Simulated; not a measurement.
Species: the astatine ion At3+. Configuration: [Hg] 6p2. Method: scalar-relativistic Kohn-Sham, r2SCAN, spin-unpolarised, spherical densities, finite nucleus; meta-GGA in the generalised Kohn-Sham scheme; Fermi nuclear charge, rms radius 5.5391 fm; computed with a radial shooting solver on a logarithmic mesh with Libxc functionals.

Normalised radial functions P(r) = r R(r), r in bohr:

r,4d,4f,6s
0.001079,0.0000,0.0000,0.0474
0.001246,0.0001,0.0000,0.0522
0.001451,0.0001,0.0000,0.0576
0.001676,0.0002,0.0000,0.0630
0.001951,0.0002,0.0000,0.0689
0.002271,0.0003,0.0000,0.0750
0.002623,0.0005,0.0000,0.0808
0.003053,0.0007,0.0000,0.0867
0.003555,0.0011,0.0000,0.0923
0.004105,0.0016,0.0000,0.0969
0.004779,0.0024,0.0000,0.1007
0.005564,0.0036,0.0000,0.1028
0.006425,0.0053,0.0000,0.1029
0.00748,0.0079,0.0001,0.1001
0.008639,0.0115,0.0001,0.0942
0.01006,0.0171,0.0002,0.0838
0.01171,0.0251,0.0004,0.0685
0.01352,0.0360,0.0007,0.0489
0.01574,0.0523,0.0011,0.0228
0.01832,0.0753,0.0020,-0.0084
0.02116,0.1054,0.0033,-0.0415
0.02464,0.1485,0.0055,-0.0781
0.02868,0.2062,0.0093,-0.1127
0.03312,0.2769,0.0150,-0.1394
0.03856,0.3707,0.0245,-0.1556
0.04453,0.4780,0.0386,-0.1541
0.05184,0.6082,0.0613,-0.1300
0.06036,0.7484,0.0956,-0.0806
0.0697,0.8774,0.1429,-0.0130
0.08115,0.9888,0.2136,0.0716
0.09447,1.0458,0.3108,0.1533
0.1091,1.0194,0.4314,0.2081
0.127,0.8765,0.5907,0.2204
0.1467,0.6146,0.7691,0.1751
0.1708,0.2081,0.9777,0.0676
0.1988,-0.2972,1.1904,-0.0793
0.2296,-0.8064,1.3743,-0.2157
0.2673,-1.2904,1.5241,-0.3054
0.3111,-1.6306,1.6013,-0.2948
0.3593,-1.7642,1.5903,-0.1786
0.4183,-1.6940,1.4867,0.0297
0.487,-1.4484,1.3031,0.2606
0.5624,-1.1240,1.0800,0.4243
0.6547,-0.7676,0.8250,0.4700
0.7562,-0.4783,0.5952,0.3637
0.8803,-0.2558,0.3885,0.1129
1.025,-0.1183,0.2307,-0.2159
1.184,-0.0491,0.1279,-0.5201
1.378,-0.0163,0.0613,-0.7595
1.604,-0.0044,0.0258,-0.8709
1.852,-0.0010,0.0099,-0.8525
2.157,-0.0002,0.0031,-0.7289
2.511,0.0000,0.0008,-0.5467
2.899,0.0000,0.0002,-0.3675
3.375,0.0000,0.0000,-0.2092
3.898,0.0000,0.0000,-0.1049
4.538,0.0000,0.0000,-0.0419
5.283,0.0000,0.0000,-0.0136
6.101,0.0000,0.0000,-0.0037
7.103,0.0000,0.0000,-0.0007

4d: eigenvalue -525.59 eV, 1 radial node at r = 0.182 bohr, <r> = 0.406 bohr, 90 % of the charge inside 0.603 bohr. 4f: eigenvalue -227.10 eV, 0 radial nodes, <r> = 0.418 bohr, 90 % of the charge inside 0.657 bohr. 6s: eigenvalue -47.770 eV, 5 radial nodes at r = 0.0176, 0.0714, 0.184, 0.410, 0.929 bohr, <r> = 1.86 bohr, 90 % of the charge inside 2.65 bohr.

Cost: the run behind this needed 0.11 s (wall time) on one thread (processor not recorded).
